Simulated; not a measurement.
Reactions of `C[SiH]1C=C1`.

Computed with an electronic-structure code on PBE0-D4/def2-TZVP structures; ΔE is electronic, products minus reactants. CCSD(T)/CBS adds triple-zeta CCSD(T) − MP2 to the extrapolated MP2 energy (def2 sets, frozen cores). This one scheme is used for every species, atoms too. Functionals use def2-TZVPP. Open shells (•) are unrestricted, without spin–orbit coupling. Spin–orbit coupling would lower the free atoms: a little for C, Si. Elements past krypton have def2 core potentials. For Hf, Se outer-core shells are correlated without core-valence functions, so the limit isn't a true one: a few kJ/mol of doubt a bond, and 10 to 20 or more in all where bonds break to atoms. Scalar relativity is left out up to krypton. One conformer a species, not always the lowest.

```
                                                                                 reaction  CCSD/CBS(def2) (eV)  r2SCAN-D4 (eV)  HF/CBS(def2) (eV)  CCSD(T)/CBS(def2) (eV)
                                                `C[SiH]1C=C1` + H₂S → `S[SiH]1C=C1` + CH₄                -0.69           -0.74              -0.70                   -0.70
`C[SiH]1C=C1` + `[Cl][Hf]([Cl])([Cl])[SeH]` → `C[Se][Hf]([Cl])([Cl])[Cl]` + `C1=C[SiH2]1`                 0.55            0.56               0.63                    0.52
                                  `C[SiH]1C=C1` + `O[SiH2]O` → `O[SiH2]O[SiH]1C=C1` + CH₄                -1.26           -1.23              -1.44                   -1.23
                                               `C[SiH]1C=C1` + HCl → `Cl[SiH]1C=C1` + CH₄                -1.10           -1.13              -1.20                   -1.09
                                                        `C[SiH]1C=C1` → 3 C• + 6 H• + Si•                39.30           40.09              29.82                   39.88
                                                           `C[SiH]1C=C1` → `CC1=C[SiH2]1`                 0.28            0.26               0.24                    0.28
                                                `C[SiH]1C=C1` + H₂O → `O[SiH]1C=C1` + CH₄                -1.10           -1.13              -1.29                   -1.08
                                                             `C[SiH]1C=C1` → `C#CC[SiH3]`                 0.28            0.46               0.08                    0.30
                                                 `C[SiH]1C=C1` + H₂ → `C1=C[SiH2]1` + CH₄                -0.27           -0.22              -0.46                   -0.23
                                        `C[SiH]1C=C1` → `C1=C[SiH2]1` + `[CH2]` (triplet)                 4.86            4.77               3.42                    4.98
```

Largest T1 diagnostic: 0.014, for `[Cl][Hf]([Cl])([Cl])[SeH]`.

Wall times of runs on species here (2 to 12 atoms): PBE0-D4/def2-TZVPP single point (17 runs), 0.05 to 67 s each on 2 to 4 threads; r2SCAN-D4/def2-TZVPP single point (17 runs), 0.2 to 60 s each on 2 to 4 threads; PBE0-D4/def2-TZVP relaxation (17 runs), 0.15 s to 4.8 min each on 2 to 4 threads, plus one NVIDIA H100 GPU for one of the runs; PBE0-D4/def2-TZVP vibrational analysis (15 runs), 0.15 s to 2.7 min each on 2 to 4 threads; CCSD(T)/def2-TZVPP single point (17 runs), 0.1 s to 6 min each on 2 to 4 threads, plus one NVIDIA H100 GPU for one of the runs. They ran on various AMD EPYC, Arm Neoverse and Intel Xeon processors (where recorded). Some hosts and some GPUs were shared with other jobs. The program was a development build.
